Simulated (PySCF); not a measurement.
Species: NiCpH(PH3), C5H9NiP (singlet state).
Cartesian coordinates in Å at the PBE0-D3(BJ)/def2-SVP level; atoms count from 1:
```xyz
16
C5H9NiP angstrom
Ni     0.171   -0.056   -0.504
C      1.688   -0.050    0.863
C      0.818   -1.138    1.205
C     -0.454   -0.587    1.453
C     -0.358    0.845    1.336
C      0.975    1.180    1.025
H      2.741   -0.142    0.603
H      1.088   -2.192    1.215
H     -1.358   -1.139    1.707
H     -1.179    1.545    1.489
H      1.378    2.180    0.877
H      1.004   -0.249   -1.681
P     -1.277   -0.053   -1.979
H     -1.184    0.891   -3.038
H     -2.664    0.135   -1.705
H     -1.423   -1.205   -2.800
```

NICS = −σ at a ghost point: NICS(0) at the centroid of the ring atoms, NICS(1) 1 Å to either side along the normal of their mean plane, zz for the tensor component along that normal. Level: GIAO B3LYP/pcSseg-1 (pcSseg-2 on Ni) (PySCF, non-relativistic, gas phase) on the PBE0-D3(BJ)/def2-SVP geometry, one conformer.

Ring bond lengths (Å): C2–C3 1.434, C3–C4 1.409, C4–C5 1.440, C5–C6 1.410, C6–C2 1.431.

Question: Give the NICS values of each ring in ppm.

Answer: 
```csv
ring,type,NICS(0),"NICS(1), two faces","NICS(1)zz, two faces",rms pucker (Å),"centre to ring atoms, mean (Å)"
C2–C3–C4–C5–C6,5-membered carbocycle,-19.7,-10.4 / -35.8,-26.2 / 105.4,0.02,1.21
```

Question: What do they say, and how far can they be read as aromaticity?

Answer: 
- C2–C3–C4–C5–C6: mean NICS(1)zz 39.6 ppm, deshielded. C2, C3, C4, C5, C6 have four or more neighbours; no verdict on aromaticity is drawn. The two faces differ by 131.6 ppm, so no symmetry operation interchanges them.

Question: At the second NICS(1) probe listed for ring C2–C3–C4–C5–C6, 1 Å off the ring, what do the in-plane components average?

Answer: The isotropic value is a third of the trace: (3 × -35.8 − (105.4))/2 = -106.4 ppm.

Question: How shielded are the nuclei of the rings and their hydrogens (means over atoms taken as equivalent)?

Answer: 
```tsv
atoms	environment	σ isotropic (ppm)	principal values of the symmetric part, first atom (ppm)
C2 (×5)	carbon bonded to 2 C, Ni and H	86.9	28.7, 87.6, 156.2
H7 (×5)	hydrogen on carbon	26.31	23.5, 23.6, 32.1
```

Question: How do the values depend on the level or the medium?

Answer: 
```csv
level,"NICS(0), C2–C3–C4–C5–C6","mean NICS(1)zz, C2–C3–C4–C5–C6"
"B3LYP/pcSseg-1 (pcSseg-2 on Ni), gas",-19.7,39.6
"PBE/pcSseg-1 (pcSseg-2 on Ni), gas",-19.2,14.9
"PBE0/pcSseg-1 (pcSseg-2 on Ni), gas",-20.2,44.1
```

The geometry is the same throughout.

Wall time of the runs with 16 atoms in the input: PBE0/pcSseg-1 Ni:pcSseg-2 NMR shielding, 41 s; B3LYP/pcSseg-1 Ni:pcSseg-2 NMR shielding, 60 s; PBE/pcSseg-1 Ni:pcSseg-2 NMR shielding, 1.7 min. They ran on one thread of AMD EPYC 9B45. Each time covers all that its run computed. The machines were shared with other jobs.
